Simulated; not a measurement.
Valence configurations of neutral nobelium (all share [Rn]). Calculated with a radial shooting solver on a logarithmic mesh with Libxc functionals: scalar-relativistic Kohn-Sham, PBEsol, spin-polarised, spherical densities, point nucleus; open shells are filled with parallel spins first (spin-orbit coupling, left out, can overturn this in heavy ions). Energies are relative to 5f14 7s2; eigenvalues in eV for spin up.

valence       E (eV)  moment (Bohr magnetons)    e(5f)   e(6d)   e(7p)    e(7s)
5f14 7s2       0.000                        0   -5.805       -       -   -4.157
5f14 7s1 7p1   3.075                        2   -7.718       -  -1.880   -5.738
5f14 6d1 7s1   3.343                        2   -5.940  -0.830       -   -4.839
5f13 6d1 7s2   7.382                        2  -11.294  -1.628       -   -5.320
5f13 6d2 7s1   9.998                        4  -10.600  -1.678       -   -5.514
5f13 6d1 7p2  15.290                        4  -14.616  -4.171  -2.808        -
5f12 6d2 7s2  18.033                        4  -16.356  -2.768       -   -6.000
5f12 7s2 7p2  22.756                        4  -22.366       -  -3.189   -8.846
5f12 7s1 7p3  27.236                        6  -23.780       -  -3.874   -9.973
5f11 7s2 7p3  44.161                        6  -30.999       -  -4.151  -10.897

NIST lists [Rn] 5f14 7s2 as the ground configuration; this level of theory agrees among the configurations tried. The energies are those of spherical high-spin densities, not of single terms.

Timing: 10 timed runs behind this took 0.51 to 0.61 s of wall time each (median 0.55 s), on one thread (processor not recorded).
